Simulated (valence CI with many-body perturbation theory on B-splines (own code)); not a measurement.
Ladder of approximations for Es⁹³⁺

Computed by relativistic CI+MBPT: four valence electrons over a frozen Dirac-Fock core [He], radial functions for each j: 11 s, 11 p, 9 d, 7 f, 5 g, 2 h, 1 i, with the one-electron correlation potential Σ1 (screened to all orders), the two-electron term Σ2, the three-electron term Σ3, Breit, model QED; selected single and double excitations, second order for the rest (own B-spline code, finite nucleus).

The last digits are not significant, and no measured levels were compared; by estimate large intervals hold to a few tenths of a per cent, small ones and those within an open d or f shell to about a per cent. Among the levels kept, up to 390 cm⁻¹ of a level comes from second order outside the variational space, and about a tenth of that is noise between levels of different J, which matters for small intervals.

Each rung adds one term. CI alone is the Dirac-Coulomb CI over the frozen core; QED comes last and gives the full result, which names the levels. Energies are above (2s^2 2p1/2^2) J=0 on the same rung, in × 10³ cm⁻¹.

Levels are named by their leading jj configuration (3d3/2^4 stands for four electrons in 3d with j = 3/2), which in mixed levels can hold well under half, so a name can repeat and another be missing. Letters in brackets count levels of one name in rising energy.

| Level | CI alone | + Σ1 | + Σ2 | + Σ3 | + Breit | Full |
| --- | --- | --- | --- | --- | --- | --- |
| (2s^2 2p1/2 2p3/2) J=1 | 47168 | 47173 | 47173 | 47172 | 46543 | 46555 |
| (2s^2 2p1/2 2p3/2) J=2 | 47450 | 47455 | 47455 | 47454 | 46660 | 46672 |
| (2s 2p1/2^2 2p3/2) J=2 | 51295 | 51294 | 51291 | 51289 | 51002 | 50593 |
| (2s 2p1/2^2 2p3/2) J=1 | 52300 | 52299 | 52294 | 52291 | 52087 | 51677 |
| (2s^2 2p3/2^2) J=2 | 95013 | 95023 | 95023 | 95021 | 93756 | 93775 |
| (2s^2 2p3/2^2) J=0 | 95622 | 95631 | 95632 | 95629 | 94550 | 94568 |
| (2s 2p1/2 2p3/2^2) J=2 [a] | 98138 | 98142 | 98140 | 98138 | 97291 | 96893 |
| (2s 2p1/2 2p3/2^2) J=3 | 98773 | 98778 | 98775 | 98773 | 97649 | 97251 |
| (2s 2p1/2 2p3/2^2) J=0 | 99277 | 99281 | 99280 | 99277 | 98590 | 98190 |
| (2s 2p1/2 2p3/2^2) J=1 [a] | 99674 | 99679 | 99674 | 99671 | 98854 | 98455 |
| (2s 2p1/2 2p3/2^2) J=2 [b] | 99840 | 99844 | 99840 | 99837 | 98871 | 98472 |
| (2s 2p1/2 2p3/2^2) J=1 [b] | 99750 | 99754 | 99751 | 99748 | 98933 | 98534 |
| (2p1/2^2 2p3/2^2) J=2 | 104013 | 104012 | 104004 | 104000 | 103557 | 102742 |
| (2p1/2^2 2p3/2^2) J=0 | 104632 | 104632 | 104624 | 104620 | 104363 | 103548 |
| (2s 2p3/2^3) J=2 | 146674 | 146683 | 146681 | 146678 | 145262 | 144874 |
| (2s 2p3/2^3) J=1 | 147676 | 147685 | 147682 | 147678 | 146342 | 145953 |
| (2p1/2 2p3/2^3) J=1 | 151420 | 151424 | 151418 | 151414 | 150470 | 149658 |
| (2p1/2 2p3/2^3) J=2 | 151700 | 151704 | 151699 | 151695 | 150587 | 149775 |
| (2s^2 2p1/2 3s) J=0 | 173963 | 173969 | 173971 | 173968 | 173142 | 173210 |
| (2s^2 2p1/2 3s) J=1 | 174024 | 174031 | 174032 | 174029 | 173166 | 173235 |
| (2s^2 2p1/2 3p1/2) J=1 | 175137 | 175142 | 175143 | 175140 | 174389 | 174333 |
| (2s^2 2p1/2 3p1/2) J=0 | 175766 | 175772 | 175772 | 175769 | 175096 | 175038 |
| (2s 2p1/2^2 3s) J=1 | 177742 | 177744 | 177741 | 177738 | 177365 | 177011 |
| (2s 2p1/2^2 3s) J=0 | 178230 | 178231 | 178229 | 178227 | 177891 | 177538 |
| (2s 2p1/2^2 3p1/2) J=1 | 179003 | 179003 | 179000 | 178997 | 178737 | 178258 |
| (2s 2p1/2^2 3p1/2) J=0 | 178970 | 178970 | 178968 | 178965 | 178770 | 178292 |
| (2s^2 2p1/2 3p3/2) J=2 | 189350 | 189357 | 189357 | 189355 | 188438 | 188390 |
| (2s^2 2p1/2 3p3/2) J=1 | 189319 | 189326 | 189326 | 189324 | 188455 | 188406 |
| (2s^2 2p1/2 3d3/2) J=2 | 190115 | 190122 | 190122 | 190119 | 189210 | 189139 |
| (2s^2 2p1/2 3d3/2) J=1 | 190375 | 190382 | 190382 | 190380 | 189443 | 189371 |
| (2s 2p1/2^2 3p3/2) J=2 | 193060 | 193062 | 193059 | 193056 | 192432 | 192153 |

(1) How does the ionisation energy move along the ladder, and which term matters most?

## Answers

(1) CI alone 37570, + Σ1 37571, + Σ2 37571, + Σ3 37571, + Breit 37450, + QED 37441 eV. The largest step is Breit, -121 eV. NIST lists 37400 ± 400 eV (theoretical).

Cost: the run behind this needed 3.3 min on one thread of Arm Neoverse V2. The host was shared with other jobs.
